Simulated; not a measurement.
Reactions of F2H6N2Si2 (`N[SiH](F)[SiH](N)F`).

Computed with an electronic-structure code on PBE0-D4/def2-TZVP structures; ΔE is electronic, products minus reactants. CCSD(T)/CBS is the MP2 limit (def2-TZVPP, def2-QZVPP) plus CCSD(T) − MP2 in def2-TZVPP, frozen cores. This one scheme is used for every species, atoms too. DFT in def2-TZVPP. B3LYP here is the variant with VWN-RPA as its local correlation; programs differ in this. No spin–orbit coupling; open shells (•) take unrestricted orbitals. Spin–orbit coupling would lower the free atoms: a little for F, Si. Elements past krypton have def2 core potentials. Bonds to Br, Sb are less sure, by a few kJ/mol each and by 10 to 20 or more in all where they break to atoms, as the def2 sets lack core-valence functions. Scalar relativity is left out up to krypton. Each species was taken in one conformer, which may not be the lowest.

| reaction | CCSD(T)/CBS(def2) (kJ/mol) |
| --- | --- |
| `N[Si@H](F)[Si@@H](N)F` + `N[SiH](O)F` → `N[Si@@H](F)O[Si@@H](N)F` + `N[SiH2]F` | -154 |
| `N[Si@H](F)[Si@@H](N)F` → `N[SiH2][Si](N)(F)F` | -4 |
| `N[Si@H](F)[Si@@H](N)F` + H₂ → `N[SiH](F)[SiH2]F` + NH₃ | ? |
| `N[Si@H](F)[Si@@H](N)F` + CH₃OH → `CO[Si@@H](N)[Si@H](N)F` + H–F | ? |
| `N[Si@H](F)[Si@@H](N)F` + HBr → `N[SiH](F)Br` + `N[SiH2]F` | -122 |
| `N[Si@H](F)[Si@@H](N)F` + `CBO` → `CBO[SiH](N)F` + `N[SiH2]F` | -131 |
| `N[Si@H](F)[Si@@H](N)F` → 2 F• + 6 H• + 2 N• + 2 Si• | 4392 |
| `N[Si@H](F)[Si@@H](N)F` + `[OH][SbH2]` → `N[SiH](F)[O][SbH2]` + `N[SiH2]F` | -156 |
| `N[Si@H](F)[Si@@H](N)F` + HCl → `N[Si@H](Cl)[Si@@H](N)F` + H–F | 33 |
| `N[Si@H](F)[Si@@H](N)F` + CH₃NH₂ → `CN[SiH](N)F` + `N[SiH2]F` | ? |

(1) Fill in the missing values. (Estimate.)

Largest T1 diagnostic: 0.014, for `[OH][SbH2]`.

## Answers

(1) The calculation gave: `N[Si@H](F)[Si@@H](N)F` + H₂ → `N[SiH](F)[SiH2]F` + NH₃: +52.2 kJ/mol; `N[Si@H](F)[Si@@H](N)F` + CH₃OH → `CO[Si@@H](N)[Si@H](N)F` + H–F: +39.8 kJ/mol; `N[Si@H](F)[Si@@H](N)F` + CH₃NH₂ → `CN[SiH](N)F` + `N[SiH2]F`: -96.3 kJ/mol.

Wall-clock times of runs on species here (2 to 16 atoms): PBE0-D4/def2-TZVPP single point (21 runs), 0.05 to 19 s each on 2 to 4 threads, plus one NVIDIA H100 GPU for 5 of the runs; PBE0-D4/def2-TZVP vibrational analysis (15 runs), 0.15 s to 3.7 min each on 2 to 4 threads, plus one NVIDIA H100 GPU for one of the runs. They ran on various AMD EPYC, Arm Neoverse and Intel Xeon processors (where recorded). Some hosts and some GPUs were shared, so the times are rough. The program was a development build.
